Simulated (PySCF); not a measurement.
**Telling isomers of C$_{5}$H$_{4}$O$_{2}$ apart by NMR**

In vacuum, relativity neglected, averaged over atoms made equivalent by symmetry, fast rotation or ring inversion, single conformer. Structure optimised with GFN2-xTB; B3LYP/pcJ-1 coupling constants (spin–dipole term left out of most H,H and C,H couplings); NMR shieldings at PBE0/pcSseg-1/GIAO; PySCF 2.14.0 with density-fitted response routines.

Scale: $^{1}$H and $^{13}$C against TMS (reference shieldings calculated alike). Multiplet labels drop J under 1 Hz and among equivalent protons, and merge close values. Unscaled 3J(H,H) run several per cent high. Shifts are as computed. Against solution values, carbons near 30 ppm lie about +3 ppm off and those near 130 ppm about +5 ppm. Of 1211 compounds with measured shifts, 218 miss one by over three times the rms of a fit or turn the order of signals round; such compounds aren't used in these exercises.

(1) Tabulate the signals of `O=Cc1ccco1`, `CC(=O)C#CC=O` and their relative energies.

(2) What is the quickest way to tell O=Cc1ccco1 from CC(=O)C#CC=O?

Results:

(1) 
```json
{"SMILES": "O=Cc1ccco1", "carbon types": "1×C 4×CH", "δC": "182.3, 160.3, 152.6, 124.6, 119.8", "δH": "10.00 (s, 1H), 7.74 (d, 1H), 7.69 (d, 1H), 6.91 (dd, 1H)", "E rel. (kcal/mol)": "0.0"}
{"SMILES": "CC(=O)C#CC=O", "carbon types": "3×C 1×CH 1×CH3", "δC": "186.7, 179.8, 97.1, 91.6, 36.3", "δH": "9.72 (s, 1H), 2.47 (s, 3H)", "E rel. (kcal/mol)": "40.2"}
```

Energies are electronic energies at PBE0/pcSseg-1 on these geometries, without zero-point or thermal terms, each for the one conformer computed, which needn't be the lowest.

(2) Both give the same number of carbon signals, but DEPT or the intensities differ. The first has an aromatic CH at 119.8 ppm, the second an alkyne carbon (C) at 97.1 ppm. Their most deshielded carbons lie at 182.3 and 186.7 ppm.

Wall times with 11 atoms in the input: PBE0/pcSseg-1 NMR shielding (2 runs), 14 to 21 s each; B3LYP/pcJ-1 indirect spin-spin coupling (2 runs), 30 to 43 s each. They ran on one thread of Arm Neoverse N1 (where recorded). This isn't a like-for-like benchmark. Some hosts were shared, so the times are rough.
